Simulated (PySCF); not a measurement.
An unknown is described by computed data only.

Formula: C6H9N2O; charge +1.

| Property | Result |
| --- | --- |
| UV, strongest line | among the 6 lowest singlet transitions: S4 at 5.80 eV (214 nm, f = 0.218) [TDDFT PBE0/def2-SVPD] |
| UV, first state | lowest singlet excitation: 4.12 eV (301 nm, f = 0.002) [TDDFT PBE0/def2-SVPD] |
| Rotational structure | rotational constants A, B, C: 3.923, 1.166, 0.909 GHz [GFN2-xTB] |
| Polarisability | 85.3 au [PBE0/def2-SVPD] |
| 1H NMR | chemical shifts (computed TMS as zero) by class: 9.53 (1 H), 7.89 (1 H), 7.85 (1 H), 4.77 (3 H), 4.56 (3 H) ppm [GIAO PBE0/pcSseg-1] |
| Triplet | lowest triplet excitation (Tamm–Dancoff): 2.82 eV [TDA PBE0/def2-SVPD] |
| NMR, other nuclei | isotropic shieldings of nuclei other than C and H, by class: -88 (1 N), 20 (1 N), 166 (1 O) ppm [GIAO PBE0/pcSseg-1] |
| 13C NMR | chemical shifts (computed TMS as zero) by class: 173.7 (1 C), 159.4 (1 C), 131.0 (1 C), 130.2 (1 C), 61.3 (1 C), 47.9 (1 C) ppm [GIAO PBE0/pcSseg-1] |

The electronic properties come from PySCF, for the isolated species, density fitting. Levels stand in brackets. One conformer (not necessarily the lowest) at the GFN2-xTB geometry, without solvent, vibrations or thermal averaging. NMR classes are plain means over equivalent atoms (diastereotopic ones count apart unless rotation or inversion swaps them), as if these changed places fast.

Task: Give a SMILES that accounts for the data.

Result: Numbering: `[CH3:1][O:2][c:3]1[cH:4][n+:5]([CH3:6])[cH:7][cH:8][n:9]1`. 6 carbons fall into 6 classes; from least to most shielded: aromatic carbon bearing oxygen [C3] (173.7 ppm), aromatic CH next to a ring nitrogen [C8] (159.4 ppm), aromatic CH next to a ring nitrogen [C4] (131.0 ppm), aromatic CH next to a ring nitrogen [C7] (130.2 ppm), methoxy carbon [C1] (61.3 ppm), N-methyl carbon [C6] (47.9 ppm). Hydrogen classes from least to most shielded: 1 H on an aromatic CH next to a ring nitrogen, C8 (9.53 ppm), 1 H on an aromatic CH next to a ring nitrogen, C7 (7.89 ppm), 1 H on an aromatic CH next to a ring nitrogen, C4 (7.85 ppm), 3 H on a methoxy carbon, C1 (4.77 ppm), 3 H on an N-methyl carbon, C6 (4.56 ppm). The other shieldings belong to: -88 ppm, ring nitrogen [N9]; 20 ppm, ring nitrogen [N5]; 166 ppm, aryl ether oxygen [O2]. S1 is mainly HOMO−1→LUMO (weight 0.99); the largest Löwdin shares of the orbital it empties are 0.58 on a ring nitrogen, 0.10 on an aromatic CH next to a ring nitrogen, 0.09 on the aromatic carbon bearing oxygen and 0.05 on an aromatic CH next to a ring nitrogen, of the orbital it fills 0.23 on a ring nitrogen, 0.20 on an aromatic CH next to a ring nitrogen, 0.19 on a ring nitrogen and 0.10 on an aromatic CH next to a ring nitrogen. By its constants the optimised geometry is an asymmetric top. Structure: `COc1c[n+](C)ccn1`. The assignments are read from this structure; whether some other isomer fits the data as well wasn't checked.

Conformer computed: `[CH3:1][O:2][c:3]1[cH:4][n+:5]([CH3:6])[cH:7][cH:8][n:9]1`: C1–O2–C3–C4 180°.

Wall time of the runs with 18 atoms in the input: PBE0/pcSseg-1 NMR shielding, 1.7 min; TDDFT PBE0/def2-SVPD, 2.2 min. They ran on one thread (processor not recorded). This isn't a like-for-like benchmark.
